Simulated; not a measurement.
The numbers below are computed, except where a source is named.
The vanadium ion V13+, 10 electrons, occupied as [He] 2s1 2p6 3s1 (not the ground configuration). Code: a radial shooting solver on a logarithmic mesh with Libxc functionals. Model: non-relativistic Kohn-Sham, PBE, spin-polarised, spherical densities, point nucleus; open shells are filled with parallel spins first.

Radial electron density D(r) = 4 pi r^2 rho(r):

| r (bohr) | D(r) (e/bohr) | spin D(r) |
|---|---|---|
| 0.005348 | 2.212 | 0.119 |
| 0.00669 | 3.256 | 0.174 |
| 0.008303 | 4.657 | 0.249 |
| 0.01039 | 6.625 | 0.352 |
| 0.013 | 9.202 | 0.484 |
| 0.01626 | 12.41 | 0.643 |
| 0.02034 | 16.13 | 0.816 |
| 0.02545 | 20.04 | 0.973 |
| 0.03184 | 23.57 | 1.06 |
| 0.03983 | 25.94 | 1.03 |
| 0.04983 | 26.49 | 0.818 |
| 0.06234 | 25.05 | 0.450 |
| 0.07737 | 22.53 | 0.0895 |
| 0.0968 | 20.37 | 0.00523 |
| 0.1211 | 20.34 | 0.557 |
| 0.1515 | 22.68 | 1.83 |
| 0.1895 | 25.29 | 3.35 |
| 0.2371 | 24.91 | 4.16 |
| 0.2967 | 19.93 | 3.63 |
| 0.3712 | 12.31 | 2.32 |
| 0.4643 | 5.993 | 1.49 |
| 0.5809 | 2.994 | 1.60 |
| 0.7268 | 2.053 | 1.79 |
| 0.902 | 1.325 | 1.29 |
| 1.128 | 0.5274 | 0.526 |
| 1.412 | 0.1100 | 0.110 |
| 1.766 | 0.01034 | 0.0103 |
| 2.21 | 0.0003693 | 0.000369 |

D(r) has 2 maxima, at r = 0.0471, 0.209 bohr, and minima at 0.108 bohr, inside which lie 2.16 electrons.

The calculation behind this took 0.1 s of wall time on one thread (processor not recorded).
